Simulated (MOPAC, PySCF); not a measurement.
B9N9 cluster started as three stacked hexagons, neutral singlet in the gas phase. The multiplicity was assumed; other spin states weren't computed. The geometry has C3h symmetry (within 0.05 Å) and had no frequency check at the DFT level, so a distortion to lower symmetry isn't ruled out.

Z-matrix (Å, degrees):
```
B
N 1 1.4434
B 2 1.4699 1 108.32
N 3 1.4605 2 102.45 1 125.08
N 3 1.4699 4 102.45 2 135.45
B 5 1.4434 3 108.32 4 -125.08
N 6 1.4917 5 123.24 3 -28.13
B 7 1.4605 6 77.14 5 128.41
N 8 1.4699 7 102.45 6 -120.38
B 9 1.4433 8 108.32 7 125.07
N 8 1.4699 7 102.45 6 15.07
B 11 1.4433 8 108.32 7 -125.07
B 4 1.4917 3 77.14 2 -120.39
N 13 1.4435 4 123.24 3 128.40
B 14 1.4699 13 108.32 4 -28.13
N 15 1.4605 14 102.45 13 -125.08
N 15 1.4699 16 102.45 10 -15.07
B 17 1.4435 15 108.32 16 125.08
```
Charge 0, spin multiplicity 1.

All levels are single points at this geometry (PBE0-D3(BJ)/def2-SVP); Pople sets use spherical d functions. Orbital energies aren't observables, and empty levels follow the basis.

PM3 in MOPAC gives gap (eV) = 8.34.

**Question.** Estimate the gap (eV) from each of these levels: ωB97X-D3(BJ)/def2-SVP in PySCF; B3LYP/6-31G* in PySCF; PBE/6-31G* in PySCF; HF/6-31G* in PySCF; PM7 in MOPAC.

**Answer.** 
```tsv
level	gap (eV)
ωB97X-D3(BJ)/def2-SVP in PySCF	11.83
B3LYP/6-31G* in PySCF	6.77
PBE/6-31G* in PySCF	4.92
HF/6-31G* in PySCF	14.37
PM7 in MOPAC	7.71
```
